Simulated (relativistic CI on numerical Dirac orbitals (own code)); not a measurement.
Radial Dirac CI calculation of Xe⁴³⁺.

Command:

```sh
python run_levels.py task.json out
```

Input:

```
atom Xe  Z=54  charge=43  electrons=11
nucleus A=132  rms_radius_fm=4.7859
hamiltonian dirac-coulomb  breit=on  qed=on  c_scale=1
orbitals kli  potential=per-configuration
slater_scale 1.2
correlation none
mixing on
grid step=0.0125 r_max=2.9
scf mixing=0.4 start=green max_iterations=150 tolerance=2e-08 node_fill=0.05
configurations
  [Ne] 3s
end
```

Output:

```
SCF 1: [Ne] 3s
 iter      energy (Ha)   residual   last orbital (Ha)
    1     -5670.422892   3.90e+00   -148.12816
    2     -5682.669359   2.31e+00   -137.21848
    3     -5689.172247   5.75e-02   -122.73830
    4     -5689.178405   1.80e-02   -122.63800
    5     -5689.179497   2.16e-04   -122.55737
    6     -5689.179492   1.42e-05   -122.55782
    7     -5689.179493   1.38e-06   -122.55775
    8     -5689.179493   2.15e-08   -122.55775
    9     -5689.179493   1.53e-09   -122.55775
orbital energies (Ha): 1s -1369.6948  2s -298.1205  2p1/2 -287.7797  2p3/2 -275.3793  3s -122.5577
configuration averages (Ha): Dirac-Coulomb, Breit, QED
  3s                           -5689.179493    4.722585    3.790452
levels: no., configuration, term, J, E (cm-1), weight
   1 3s                     2S   1/2              0.0  1.00
lowest total energy -5680.666455 Ha
end: converged
```

Against the reference input this run has: Slater scale 1.2. The reference run ends at -5680.666455 Ha with Breit and QED terms. The change (Slater scale 1.2) leaves the energy and the levels as they were.
